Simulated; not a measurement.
# Ligand exchange: AlH2Br + C3H5F → AlH3 + C3H4BrF

Gas-phase species: AlH2Br `[AlH2][Br]`, singlet; C3H5F (allyl fluoride) `C=CCF`, singlet; AlH3 `[AlH3]`, singlet; C3H4BrF `FC/C=C\Br`, singlet. The partners trade Br for H: Al–Br and C–H bonds give way to Al–H and C–Br.

Shapes, held fixed at every level: PBE0-D4/def2-TZVP. Flexible molecules stand in one conformer, not always the lowest. Programs: an electronic-structure code. Electronic energies: no zero-point or thermal term.

**Question.** Estimate ΔE of this reaction.

**Answer.** The highest level, CCSD(T)/def2-TZVPP, gives ΔE = +221.5 kJ/mol; the levels span +211.1 to +244.6. The column of differences is taken from that level and isn't an error. No measured value is set beside it here. Relativity is left out for Br. Outer-core shells of Br are correlated, in sets that cover them unevenly.

```tsv
level	kind	ΔE (kJ/mol)	less CCSD(T)/def2-TZVPP
HF/def2-TZVPP	Hartree–Fock	+244.6	+23.1
PBE-D4/def2-TZVPP	GGA	+211.1	-10.4
r2SCAN-D4/def2-TZVPP	meta-GGA	+224.4	+2.9
B3LYP-D4/def2-TZVPP	global hybrid	+219.0	-2.5
wB97X-V/def2-TZVPP	range-separated hybrid	+220.9	-0.6
B2PLYP/def2-TZVPP	double hybrid	+225.0	+3.5
CCSD/def2-TZVPP	coupled cluster or CI	+225.3	+3.8
CCSD(T)/def2-TZVPP	coupled cluster or CI	+221.5	0.0
```

Cost: 27 timed runs behind this (inputs of 4 to 9 atoms) took 0.4 s to 3.1 min of wall time each (median 4.2 s), on 1 to 4 threads of various AMD EPYC and Arm Neoverse processors (where recorded). Some hosts were shared, so the times are rough. The program was a development build.
